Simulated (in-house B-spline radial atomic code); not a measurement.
Successive ionisation energies of protactinium; each step leads to the configuration of the next row (after the last: [Ar] 3d3/2(4) 3d5/2(2)). Dirac energy differences include first-order Breit, QED and recoil terms. NIST's values go from ground level to ground level; the uncertainty of those that are theory runs from under 0.1 % in few-electron ions to several per cent in heavy many-electron ones. Computed with an all-electron radial atomic-structure program (B-spline basis): Dirac-Hartree-Fock, jj configuration that fills j = l - 1/2 first, finite nuclei.

A number in brackets counts the electrons of a j subshell.

```csv
ion,configuration,ionisation energy (eV),tabulated value (eV),computed minus tabulated (eV),highest orbital,largest mean radius (bohr)
Pa62+,[Ar] 3d10 4s1,4453.6,4454,0,4s1/2,0.28916
Pa63+,[Ar] 3d10,7180.7,7181,0,3d5/2,0.15384
Pa64+,[Ar] 3d3/2(4) 3d5/2(5),?,?,?,?,?
Pa65+,[Ar] 3d3/2(4) 3d5/2(4),?,?,?,?,?
Pa66+,[Ar] 3d3/2(4) 3d5/2(3),7688.1,7690,-2,3d5/2,0.15179
```

**Question.** Fill in the row of Pa64+.

**Answer.** ionisation energy (eV): 7348.3; tabulated value (eV): 7341; computed minus tabulated (eV): 7; highest orbital: 3d5/2; largest mean radius (bohr): 0.15315.

**Question.** Fill in the row of Pa65+.

**Answer.** ionisation energy (eV): 7517.4; tabulated value (eV): 7510; computed minus tabulated (eV): 7; highest orbital: 3d5/2; largest mean radius (bohr): 0.15247.

**Question.** Where is the largest jump?

**Answer.** From Pa62+ to Pa63+, by a factor of 1.61 (4453.6 to 7180.7 eV); the highest orbital goes from 4s1/2 to 3d5/2.

Cost: 6 timed runs behind this needed 0.32 to 0.72 s of wall time each (median 0.4 s), on one thread (processor not recorded).
